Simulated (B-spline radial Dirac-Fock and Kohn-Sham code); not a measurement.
**Subshell cross sections of Bh³⁺, photon energy 230 eV**

System: the Bh³⁺ ion, configuration [Rn] 5f14 6d4 (predicted ground configuration).

These are calculated numbers from a radial finite-basis atomic code; the model is Dirac-Hartree-Slater photoionisation with all multipoles and Dirac-Fock thresholds. The asymmetry parameter β is from the dipole term alone. Kinetic energies are from the vacuum level. Open shells are spread statistically over j, without multiplet splitting.

```csv
subshell,electrons,binding (eV),kinetic (eV),σ (kb),β
O6 (5f5/2),6,74.33,155.7,?,?
O7 (5f7/2),8,70.33,159.7,656,1.40
P1 (6s),2,138.3,91.70,53.8,-0.72
P2 (6p1/2),2,103.0,127.0,119,1.40
P3 (6p3/2),4,73.80,156.2,102,-0.43
P4 (6d3/2),1.6,36.04,194.0,10.9,0.91
P5 (6d5/2),2.4,34.27,195.7,16.0,0.08
```

**Question.** What are σ and β for O6 (5f5/2)?

**Answer.** σ = 657 kb, the largest of all subshells and 41 % of the total, and β = 1.22.

Run: 9.8 s of CPU time on 1 thread of Intel(R) Xeon(R) Platinum 8488C (shared host), peak memory 0.51 GiB.
